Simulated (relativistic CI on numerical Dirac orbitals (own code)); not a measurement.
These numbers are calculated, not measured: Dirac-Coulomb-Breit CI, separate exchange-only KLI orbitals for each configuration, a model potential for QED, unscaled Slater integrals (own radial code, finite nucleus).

Configurations in the expansion (outside the closed core [Kr]): 4d10 4f14 5s, 4d10 4f14 5p, 4d10 4f14 5d, 4d10 4f13 5s2, 4d10 4f14 5f, 4d10 4f13 5s 5p, 4d10 4f14 5g, 4d10 4f13 5s 5d, 4d10 4f14 6s, 4d9 4f14 5s2, 4d10 4f14 6p, 4d10 4f13 5s 5f, 4d10 4f14 6d, 4d10 4f13 5s 6s, 4d9 4f14 5s 5p, 4d10 4f14 6f, 4d10 4f14 7s, 4d10 4f13 5s 6p. Double excitations out of closed p, d and f shells are left out; levels of such configurations are missing from the list, as are those of other unlisted configurations, and high levels can miss mixing partners.

At this charge energies of transitions that change n are usually good to better than 1 %, and those within a shell (Δn = 0) to a few per cent.

Outline of the computed level scheme of Bk XXXVII. Lowest level of each configuration: 4d10 4f14 5s 2S_1/2 at 0.000 eV; 4d10 4f14 5p 2P°_1/2 at 79.181 eV; 4d10 4f13 5s2 2F°_7/2 at 214.317 eV; 4d10 4f13 5s 5p 4D_7/2 at 283.713 eV; 4d10 4f14 5d 2D_3/2 at 305.435 eV; 4d10 4f14 5f 2F°_5/2 at 475.338 eV; 4d10 4f13 5s 5d 4P°_5/2 at 515.527 eV.

Some strong electric-dipole decays among the lowest 45 levels: 4d10 4f13 5s 5d 4H°_11/2 → 4d10 4f13 5s 5p 2G_9/2 (1.4e+12 s⁻¹); 4d10 4f13 5s 5d 2P°_3/2 → 4d10 4f13 5s 5p 2D_5/2 (1.3e+12 s⁻¹); 4d10 4f13 5s 5p 2F_5/2 → 4d10 4f13 5s2 2F°_5/2 (1.1e+12 s⁻¹); 4d10 4f13 5s 5p 2F_7/2 → 4d10 4f13 5s2 2F°_7/2 (1.1e+12 s⁻¹); 4d10 4f13 5s 5d 4H°_7/2 → 4d10 4f13 5s 5p 4G_5/2 (1.1e+12 s⁻¹); 4d10 4f13 5s 5p 2G_7/2 → 4d10 4f13 5s2 2F°_5/2 (1.1e+12 s⁻¹); 4d10 4f13 5s 5d 2F°_5/2 → 4d10 4f13 5s 5p 2D_5/2 (1.0e+12 s⁻¹); 4d10 4f13 5s 5p 2G_9/2 → 4d10 4f13 5s2 2F°_7/2 (1.0e+12 s⁻¹).

LS names give the leading component of a level, which can be under half, so a name can repeat, a term be missing and a line seem to break the LS rules.

Time and hardware: the run behind this needed 0.93 s of wall time on one thread of Intel Xeon 6975P-C (Granite Rapids). The host was shared with other jobs, which can slow a run.
